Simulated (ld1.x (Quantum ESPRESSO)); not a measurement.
Before and after: ultrasoft potential for Pa (Z = 91)

```
Element                 : Pa
Generator               : ld1.x (Quantum ESPRESSO) 7.5
Type                    : ultrasoft
Functional              : PBEsol
Relativity              : scalar-relativistic
Frozen core             : [Xe] 4f14 5d10
Valence charge          : 13
Reference configuration : 5f2 6s2 6p6 6d1 7s1 7p0 (charge +1)
Partial waves           : 6s (bound): rcut 1.95, rcutus 2.30 bohr; 7s (bound): rcut 1.95, rcutus 2.30 bohr; 6p (bound): rcut 2.35, rcutus 2.85 bohr; 7p (bound, empty): rcut 2.35, rcutus 2.85 bohr; 6d (bound): rcut 3.80, rcutus 4.65 bohr; 6d channel at 3 Ry: rcut 3.80, rcutus 4.65 bohr; 5f (bound): rcut 0.95, rcutus 1.20 bohr; 5f channel at 1.45 Ry: rcut 0.95, rcutus 1.20 bohr
Local potential         : all-electron potential smoothed inside 3.35 bohr (lloc = -1)
Core correction         : none
Augmentation charge     : PSQ, radius 0.95 bohr
```

Change: waves 6p (bound): rcut 2.35, rcutus 2.92 bohr; 7p (bound): rcut 2.35, rcutus 2.92 bohr.

Cutoffs: the cutoffs (Ry, on a coarse ladder) from which the occupation-weighted sum of valence levels, in a spherical-Bessel basis at the reference potential, stays within 10 and 1 mRy of its value at 400 Ry; they do not see the model core or the augmentation charge, which bear on the density cutoff. Errors are all-electron minus pseudo energies relative to the spin-unpolarised reference configuration.

What does the change do?

The potential gets neither clearly harder nor softer (90 Ry and 140 Ry → 90 Ry and 140 Ry); the errors of the 7 common tests hardly move; neither file shows a bound ghost.

```tsv
quantity	base	changed
cutoff, loose	90 Ry	90 Ry
cutoff, tight	140 Ry	140 Ry
bound ghosts	none	none
error for 5f2 6s2 6p6 6d1 7s2 7p0, meV [ΔE -6.63 eV]	+12	+12
error for 5f2 6s2 6p6 6d1 7s0 7p0, meV [ΔE 11.81 eV]	+11	+11
error for 5f2 6s2 6p6 6d0 7s0 7p0, meV [ΔE 29.66 eV]	-5.0	-4.7
error for 5f3 6s2 6p6 6d1 7s0 7p0, meV [ΔE 2.06 eV]	+58	+57
error for 5f2 6s2 6p6 6d1 7s1.5 7p0, meV [ΔE -3.94 eV]	+4.6	+4.6
error for 5f2 6s2 6p6 6d1.5 7s1.5 7p0, meV [ΔE -5.71 eV]	+14	+14
error for 5f2 6s2 6p5 6d1 7s2 7p0, meV [ΔE 20.07 eV]	+11	+10
s: phases at 5.05 bohr within 0.05 rad from the reference energy up to (Ry; the scan ends near 5)	0.5	0.5
p: phases at 5.05 bohr within 0.05 rad from the reference energy up to (Ry; the scan ends near 5)	n/a	n/a
d: phases at 5.05 bohr within 0.05 rad from the reference energy up to (Ry; the scan ends near 5)	-0.2	-0.2
f: phases at 5.05 bohr within 0.05 rad from the reference energy up to (Ry; the scan ends near 5)	n/a	n/a
lowest overlap eigenvalue by channel	s 0.21, p 0.13, d 0.22, f 1.00	s 0.21, p 0.12, d 0.22, f 1.00
```

Of two timed runs behind this, the shorter took 5.3 s of wall time and the longer 5.5 s, on one thread (processor not recorded).
